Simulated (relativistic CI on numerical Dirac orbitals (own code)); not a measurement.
Forbidden lines of Lr76+

Method of calculation: Dirac-Coulomb-Breit CI, orbitals from a KLI potential per configuration, QED by a radiative potential, unscaled Slater integrals (own radial code, finite nucleus).

Configurations in the expansion (outside the closed core [Ne]): 3s²3p⁶3d⁹, 3s²3p⁵3d¹⁰, 3s3p⁶3d¹⁰, 3s²3p⁶3d⁸4s, 3s²3p⁶3d⁸4p, 3s²3p⁴3d¹⁰4s, 3s²3p⁶3d⁸4d, 3s²3p⁵3d⁹4s, 3s²3p⁶3d⁸4f, 3s²3p⁴3d¹⁰4p, 3s²3p⁶3d⁷4s², 3s²3p⁵3d⁹4p, 3s²3p⁴3d¹⁰4d, 3s²3p⁶3d⁷4s4p, 3s3p⁵3d¹⁰4s, 3s²3p⁵3d⁹4d. Levels of other configurations are missing.

| λ vac (nm) | Lower | Upper | Type | A (s⁻¹) | log gf |
| --- | --- | --- | --- | --- | --- |
| 0.23960 | 3s²3p⁶3d⁹ ²D5/2 [1] | 3s²3p⁵3d⁹4p ⁴F9/2 [185] | E2 | 2.66e+11 | -2.64 |
| 0.24904 | 3s²3p⁶3d⁹ ²D5/2 [1] | 3s²3p⁶3d⁸4d ²F7/2 [172] | E2 | 6.47e+10 | -3.32 |
| 0.24920 | 3s²3p⁶3d⁹ ²D5/2 [1] | 3s²3p⁶3d⁸4d ²F5/2 [171] | E2 | 6.09e+10 | -3.47 |
| 0.24963 | 3s²3p⁶3d⁹ ²D5/2 [1] | 3s²3p⁶3d⁸4d ⁴F9/2 [168] | E2 | 2.44e+10 | -3.64 |
| 0.24977 | 3s²3p⁶3d⁹ ²D5/2 [1] | 3s²3p⁶3d⁸4d ²D3/2 [163] | E2 | 5.49e+10 | -3.69 |
| 0.25030 | 3s²3p⁶3d⁹ ²D5/2 [1] | 3s²3p⁶3d⁸4d ⁴G9/2 [158] | E2 | 4.93e+10 | -3.33 |
| 0.25046 | 3s²3p⁶3d⁹ ²D5/2 [1] | 3s²3p⁶3d⁸4d ²P1/2 [156] | E2 | 7.04e+10 | -3.88 |
| 0.25257 | 3s²3p⁶3d⁹ ²D5/2 [1] | 3s²3p⁶3d⁸4f ²G°9/2 [138] | M2 | 3.37e+10 | -3.49 |
| 0.25423 | 3s²3p⁶3d⁹ ²D3/2 [2] | 3s²3p⁶3d⁸4d ²D3/2 [196] | E2 | 3.75e+11 | -2.84 |
| 0.26508 | 3s²3p⁶3d⁹ ²D5/2 [1] | 3s²3p⁶3d⁸4d ²D5/2 [97] | E2 | 1.52e+11 | -3.02 |
| 0.26608 | 3s²3p⁶3d⁹ ²D3/2 [2] | 3s²3p⁶3d⁸4d ⁴P5/2 [177] | E2 | 4.04e+10 | -3.59 |
| 0.26624 | 3s²3p⁶3d⁹ ²D3/2 [2] | 3s²3p⁶3d⁸4d ²P3/2 [175] | E2 | 1.70e+11 | -3.14 |
| 0.26629 | 3s²3p⁶3d⁹ ²D3/2 [2] | 3s²3p⁶3d⁸4d ²F7/2 [172] | E2 | 1.87e+11 | -2.80 |
| 0.26643 | 3s²3p⁶3d⁹ ²D5/2 [1] | 3s²3p⁶3d⁸4d ²P3/2 [96] | E2 | 3.88e+11 | -2.78 |
| 0.26647 | 3s²3p⁶3d⁹ ²D3/2 [2] | 3s²3p⁶3d⁸4d ²F5/2 [171] | E2 | 3.05e+11 | -2.71 |
| 0.26653 | 3s²3p⁶3d⁹ ²D5/2 [1] | 3s²3p⁶3d⁸4d ²P1/2 [95] | E2 | 1.75e+11 | -3.43 |
| 0.26660 | 3s²3p⁶3d⁹ ²D3/2 [2] | 3s²3p⁶3d⁸4d ²P1/2 [170] | E2 | 2.86e+11 | -3.21 |
| 0.26692 | 3s²3p⁶3d⁹ ²D5/2 [1] | 3s²3p⁶3d⁸4d ²F7/2 [93] | E2 | 1.66e+11 | -2.85 |
| 0.26709 | 3s²3p⁶3d⁹ ²D3/2 [2] | 3s²3p⁶3d⁸4d ⁴D7/2 [165] | E2 | 8.93e+10 | -3.12 |
| 0.26718 | 3s²3p⁶3d⁹ ²D5/2 [1] | 3s²3p⁶3d⁸4d ²D5/2 [92] | E2 | 1.79e+11 | -2.94 |
| 0.26742 | 3s²3p⁶3d⁹ ²D5/2 [1] | 3s²3p⁶3d⁸4d ⁴F9/2 [91] | E2 | 2.82e+11 | -2.52 |
| 0.26754 | 3s²3p⁶3d⁹ ²D3/2 [2] | 3s²3p⁶3d⁸4d ²D3/2 [162] | E2 | 1.71e+11 | -3.14 |
| 0.26773 | 3s²3p⁶3d⁹ ²D3/2 [2] | 3s²3p⁶3d⁸4d ⁴F7/2 [159] | E2 | 6.95e+10 | -3.22 |
| 0.26787 | 3s²3p⁶3d⁹ ²D5/2 [1] | 3s²3p⁶3d⁸4d ²P3/2 [88] | E2 | 1.58e+11 | -3.17 |
| 0.26903 | 3s²3p⁶3d⁹ ²D5/2 [1] | 3s²3p⁵3d⁹4p ²P1/2 [76] | E2 | 2.94e+11 | -3.20 |
| 0.27044 | 3s²3p⁶3d⁹ ²D3/2 [2] | 3s²3p⁵3d⁹4p ²G7/2 [136] | E2 | 2.67e+11 | -2.63 |
| 0.27249 | 3s²3p⁶3d⁹ ²D5/2 [1] | 3s²3p⁵3d⁹4p ²G9/2 [64] | E2 | 2.78e+11 | -2.51 |
| 0.27266 | 3s²3p⁶3d⁹ ²D5/2 [1] | 3s²3p⁵3d⁹4p ⁴D7/2 [63] | E2 | 1.09e+11 | -3.01 |
| 0.27393 | 3s²3p⁶3d⁹ ²D5/2 [1] | 3s²3p⁶3d⁸4d ⁴P1/2 [61] | E2 | 2.11e+11 | -3.32 |
| 0.27453 | 3s²3p⁶3d⁹ ²D5/2 [1] | 3s²3p⁶3d⁸4d ²F5/2 [60] | E2 | 2.17e+11 | -2.83 |
| 0.32258 | 3s²3p⁶3d⁹ ²D3/2 [2] | 3s²3p⁶3d⁸4s ²S1/2 [34] | E2 | 7.70e+10 | -3.62 |
| 0.32433 | 3s²3p⁶3d⁹ ²D5/2 [1] | 3s²3p⁶3d⁸4s ²P1/2 [23] | E2 | 6.15e+10 | -3.71 |
| 0.32462 | 3s²3p⁶3d⁹ ²D5/2 [1] | 3s²3p⁶3d⁸4s ⁴P3/2 [22] | E2 | 4.45e+10 | -3.55 |
| 0.32492 | 3s²3p⁶3d⁹ ²D5/2 [1] | 3s²3p⁶3d⁸4s ²G9/2 [20] | E2 | 6.22e+10 | -3.01 |
| 0.32540 | 3s²3p⁶3d⁹ ²D5/2 [1] | 3s²3p⁶3d⁸4s ⁴P5/2 [18] | E2 | 4.57e+10 | -3.36 |
| 0.32576 | 3s²3p⁶3d⁹ ²D3/2 [2] | 3s²3p⁶3d⁸4s ²F5/2 [33] | E2 | 1.02e+11 | -3.01 |
| 0.32672 | 3s²3p⁶3d⁹ ²D5/2 [1] | 3s²3p⁶3d⁸4s ⁴F7/2 [16] | E2 | 4.85e+10 | -3.21 |
| 0.35197 | 3s²3p⁶3d⁹ ²D5/2 [1] | 3s²3p⁶3d⁸4s ²S1/2 [10] | E2 | 6.47e+10 | -3.62 |
| 0.35422 | 3s²3p⁶3d⁹ ²D3/2 [2] | 3s²3p⁶3d⁸4s ²P1/2 [23] | E2 | 7.83e+10 | -3.53 |
| 0.35476 | 3s²3p⁶3d⁹ ²D3/2 [2] | 3s²3p⁶3d⁸4s ²G7/2 [21] | E2 | 7.61e+10 | -2.94 |
| 0.35515 | 3s²3p⁶3d⁹ ²D5/2 [1] | 3s²3p⁶3d⁸4s ²D3/2 [9] | E2 | 1.02e+11 | -3.11 |
| 0.35535 | 3s²3p⁶3d⁹ ²D3/2 [2] | 3s²3p⁶3d⁸4s ⁴P3/2 [19] | E2 | 4.82e+10 | -3.44 |
| 0.35543 | 3s²3p⁶3d⁹ ²D5/2 [1] | 3s²3p⁶3d⁸4s ²D5/2 [8] | E2 | 3.89e+10 | -3.35 |
| 0.35652 | 3s²3p⁶3d⁹ ²D5/2 [1] | 3s²3p⁶3d⁸4s ²F7/2 [7] | E2 | 1.29e+11 | -2.71 |
| 0.35691 | 3s²3p⁶3d⁹ ²D3/2 [2] | 3s²3p⁶3d⁸4s ⁴F5/2 [17] | E2 | 5.83e+10 | -3.18 |

Terms are leading LS components. Brackets give the number of a level in order of energy, since labels repeat. The list gives strong lines, with weight on those to low levels, among the lowest 200 of 694 levels, so that lines to higher ones, which can be the strongest, are missing. Levels whose partners in the same complex of configurations lie outside the list can be far off, and so can their lines. Rates are taken at the computed energies, electric ones in the length gauge.

At this charge energies of transitions that change n are usually good to better than 1 %, and those within a shell (Δn = 0) to a few per cent.

LS names give the leading component of a level, which can be under half, so a name can repeat, a term be missing and a line seem to break the LS rules.

Time and hardware: the calculation behind this took 0.5 s of wall time on one thread (processor not recorded).
